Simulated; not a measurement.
Reactions of C4H10Cl2InN (`CC(C)(C)[NH][In]([Cl])[Cl]`).

Gas-phase electronic energies from the program, PBE0-D4/def2-TZVP geometries. CCSD(T)/CBS adds triple-zeta CCSD(T) − MP2 to the extrapolated MP2 energy (def2 sets, frozen cores). This one scheme is used for every species, atoms too. For atomizations the MP2-based limit and the directly extrapolated one differ by several kJ/mol either way, and by 10 to 25 for some Ge, Se and Sn compounds, so smaller differences from it don't rank the levels. DFT in def2-TZVPP. Open shells (•) are unrestricted, without spin–orbit coupling. Spin–orbit coupling would lower the free atoms: a little for C, Cl; strongly for In. def2 core potentials past Kr. Bonds to Ga, In, Li are less sure, by a few kJ/mol each and by 10 to 20 or more in all where they break to atoms, as the def2 sets lack core-valence functions. Scalar relativity is left out up to krypton. Each species was taken in one conformer, which may not be the lowest.

```tsv
reaction	CCSD(T)/CBS(def2) (kJ/mol)
`CC(C)(C)[NH][In]([Cl])[Cl]` → `[NH2][In]([Cl])[Cl]` + `C=C(C)C`	?
`CC(C)(C)[NH][In]([Cl])[Cl]` + `N#CO` → `COC#N` + `CC(C)[NH][In]([Cl])[Cl]`	55
`CC(C)(C)[NH][In]([Cl])[Cl]` + `C[Si](C)(C)O` → `C[Si](C)(C)[O][In]([Cl])[Cl]` + `CC(C)(C)N`	-24
`CC(C)(C)[NH][In]([Cl])[Cl]` → `[CH2]` (triplet) + `CC(C)[NH][In]([Cl])[Cl]`	450
`CC(C)(C)[NH][In]([Cl])[Cl]` → 4 C• + 2 Cl• + 10 H• + In• + N•	6637
`CC(C)(C)[NH][In]([Cl])[Cl]` + CH₃SH → `C[S][In]([Cl])[Cl]` + `CC(C)(C)N`	?
`CC(C)(C)[NH][In]([Cl])[Cl]` + `[OH][Ga]([F])[Cl]` → `CC(C)(C)[O][Ga]([F])[Cl]` + `[NH2][In]([Cl])[Cl]`	?
`CC(C)(C)[NH][In]([Cl])[Cl]` + `[Li][OH]` → `[Li][O]C(C)(C)C` + `[NH2][In]([Cl])[Cl]`	8
`CC(C)(C)[NH][In]([Cl])[Cl]` + `CCNCC` → `CC[N](CC)[In]([Cl])[Cl]` + `CC(C)(C)N`	7
`CC(C)(C)[NH][In]([Cl])[Cl]` + H₂O → `[OH][In]([Cl])[Cl]` + `CC(C)(C)N`	2
```

Q: Fill in the missing values. (Estimate.)

A: the program gave: `CC(C)(C)[NH][In]([Cl])[Cl]` → `[NH2][In]([Cl])[Cl]` + `C=C(C)C`: +80.9 kJ/mol; `CC(C)(C)[NH][In]([Cl])[Cl]` + CH₃SH → `C[S][In]([Cl])[Cl]` + `CC(C)(C)N`: -66.2 kJ/mol; `CC(C)(C)[NH][In]([Cl])[Cl]` + `[OH][Ga]([F])[Cl]` → `CC(C)(C)[O][Ga]([F])[Cl]` + `[NH2][In]([Cl])[Cl]`: +7.0 kJ/mol.

Largest T1 diagnostic: 0.015, for In•.

Wall-clock times of runs on species here (3 to 18 atoms): PBE0-D4/def2-TZVPP single point (20 runs), 0.2 to 12 s each on 2 to 5 threads, plus one NVIDIA H100 GPU for 5 of the runs; PBE0-D4/def2-TZVP relaxation (20 runs), 0.8 to 99 s each on 2 to 5 threads, plus one NVIDIA H100 GPU for 6 of the runs; CCSD(T)/def2-TZVPP single point (20 runs), 0.3 s to 18 min each on 2 to 5 threads, plus one NVIDIA H100 GPU for 6 of the runs; PBE0-D4/def2-TZVP vibrational analysis (16 runs), 0.8 s to 5.1 min each on 2 to 4 threads, plus one NVIDIA H100 GPU for 2 of the runs. They ran on various AMD EPYC, Arm Neoverse and Intel Xeon processors (where recorded). Some hosts and some GPUs were shared, and the program was a development build.
